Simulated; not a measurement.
All-electron calculation, non-relativistic Kohn-Sham, LB94 model potential, spin-polarised, spherical densities, point nucleus; open shells are filled with parallel spins first (spin-orbit coupling, left out, can overturn this in heavy ions). Program: a radial shooting solver on a logarithmic mesh with Libxc functionals. Response by self-consistent Sternheimer equations with the Hartree and adiabatic LDA kernel. For heavy and open-shell atoms this level of theory can miss by tens of per cent. Rank Rf2+, Ho+, Db3+, Cs3+, Mo3+, Nd (NIST ground configurations) by static dipole polarisability, largest first.

Answer. Nd 182.7, Ho+ 68.74, Rf2+ 50.24, Cs3+ 9.259, Db3+ 8.298, Mo3+ 5.590 bohr^3.

Run times: 6 timed runs behind this took 0.97 to 2.4 s of wall time each (median 1.7 s), on one thread (processor not recorded).
